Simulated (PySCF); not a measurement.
The PySCF input:
```python
from pyscf import gto, scf, cc

mol = gto.Mole()
mol.atom = '''
    C    -1.13733988   -0.15488493    0.31956678
    S     0.57631004    0.06030404   -0.26311906
    H    -1.76532359    0.54315093   -0.22980945
    H    -1.44558655   -1.16978631    0.07792438
    H    -1.21784394    0.02192839    1.38740599
    H     0.83830333    1.23610769    0.35754640
    H     1.19352933   -0.66695567    0.69943691
'''
mol.basis = 'sto-3g'
mol.charge = 1
mol.verbose = 5
mol.build()

mf = scf.RHF(mol)
mf.kernel()

mycc = cc.CCSD(mf, frozen=5)
mycc.kernel()
et = mycc.ccsd_t()
print('E(CCSD(T)) = %.10f' % (mycc.e_tot + et))
```

Question: Estimate the nuclear repulsion energy that CCSD(T)/STO-3G in PySCF returns for this input.

Answer: 64.5812 Eh

Question: What is the computed T1 diagnostic (CCSD(T)/STO-3G)?

Answer: 0.006

Question: Give the SCF-reference HOMO energy at the level CCSD(T)/STO-3G.

Answer: -18.89 eV

Question: What number of basis functions does CCSD(T)/STO-3G give?

Answer: 19

Question: Estimate the MP2 correlation energy that CCSD(T)/STO-3G returns for this input. Note that `frozen=5` freezes only five of the six core orbitals, so one S 2p orbital is correlated along with the valence shell.

Answer: -0.0916 Eh
